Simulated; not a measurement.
The numbers below are computed, except where a source is named.
Ionisation ladder of holmium, from Ho I to Ho XXII. Each ion is in the ground configuration listed by NIST, and IE = E(next ion) - E(this ion). Code: a radial shooting solver on a logarithmic mesh with Libxc functionals. Model: Dirac Kohn-Sham, exchange-only PBE, spin-unpolarised, spherical densities, finite nucleus; open shells fill j = l - 1/2 first; Fermi nuclear charge, rms radius 5.2022 fm.

| species | configuration | E (hartree) | IE, Delta-SCF (eV) | IE, NIST (eV) | kind | error (eV) |
|---|---|---|---|---|---|---|
| Ho I | [Xe] 4f11 6s2 | -12623.4552 | 5.755 | 6.022 | exp. | -0.266 |
| Ho II | [Xe] 4f11 6s1 | -12623.2437 | 11.462 | 11.78 | semi-emp. | -0.319 |
| Ho III | [Xe] 4f11 | -12622.8225 | 24.039 | 22.79 | semi-emp. | +1.249 |
| Ho IV | [Xe] 4f10 | -12621.9391 | 43.044 | 42.5 | semi-emp. | +0.524 |
| Ho V | [Xe] 4f9 | -12620.3572 | 74.707 | - |  | - |
| Ho VI | [Kr] 4d10 4f9 5s2 5p5 | -12617.6118 | 90.011 | 95 | theory | -4.989 |
| Ho VII | [Kr] 4d10 4f9 5s2 5p4 | -12614.3040 | 105.83 | 112 | theory | -6.2 |
| Ho VIII | [Kr] 4d10 4f9 5s2 5p3 | -12610.4149 | 137.08 | 129 | theory | +8.1 |
| Ho IX | [Kr] 4d10 4f10 5s2 5p1 | -12605.3773 | 131.60 | 155 | theory | -23.4 |
| Ho X | [Kr] 4d10 4f9 5s2 5p1 | -12600.5411 | 164.46 | 173 | theory | -8.5 |
| Ho XI | [Kr] 4d10 4f9 5s2 | -12594.4974 | 179.44 | 197 | theory | -17.6 |
| Ho XII | [Kr] 4d10 4f8 5s2 | -12587.9032 | 208.73 | 229 | theory | -20.3 |
| Ho XIII | [Kr] 4d10 4f7 5s2 | -12580.2326 | 239.58 | 263 | theory | -23.4 |
| Ho XIV | [Kr] 4d10 4f6 5s2 | -12571.4281 | 278.55 | 284 | theory | -5.4 |
| Ho XV | [Kr] 4d10 4f6 5s1 | -12561.1915 | 302.26 | 305 | theory | -2.7 |
| Ho XVI | [Kr] 4d10 4f4 5s2 | -12550.0836 | 321.31 | 340 | theory | -18.7 |
| Ho XVII | [Kr] 4d10 4f5 | -12538.2758 | 359.09 | 373 | theory | -13.9 |
| Ho XVIII | [Kr] 4d10 4f4 | -12525.0797 | 395.76 | 408 | theory | -12.2 |
| Ho XIX | [Kr] 4d10 4f3 | -12510.5356 | 433.73 | 441 | theory | -7.3 |
| Ho XX | [Kr] 4d10 4f2 | -12494.5964 | 472.94 | 475 | theory | -2.1 |
| Ho XXI | [Kr] 4d10 4f1 | -12477.2162 | 513.37 | 510 | theory | +3.4 |
| Ho XXII | [Kr] 4d10 | -12458.3503 | 714.49 | 715 | theory | -0.5 |

Reference values: NIST Atomic Spectra Database (exp. = measured, semi-emp. = semi-empirical, theory = theoretical value adopted there). Errors are taken from the NIST values before rounding. The ionisation energy per charge of the ion left behind rises most, in proportion, at Ho III ([Xe] 4f11), from 5.731 to 8.013 eV. Against the entries that are not theoretical the mean signed error is -0.1 % and the largest +5.5 %. Spin polarisation and multiplet splitting are left out, so open shells lie too high by an amount that depends on their filling. Where the value falls from one ion to the next, the NIST configurations are not the lowest of this model.

Beside tabulated values, note that spin-unpolarised runs miss the spin-polarisation part of the exchange energy of open shells. No tabulated value is given for the 4+ ions of Nd, Pm and Eu to Yb, where it belongs to another shell than the one emptied here.

Timing: 23 timed runs behind this needed 0.09 to 0.16 s of wall time each (median 0.13 s), on one thread (processor not recorded).
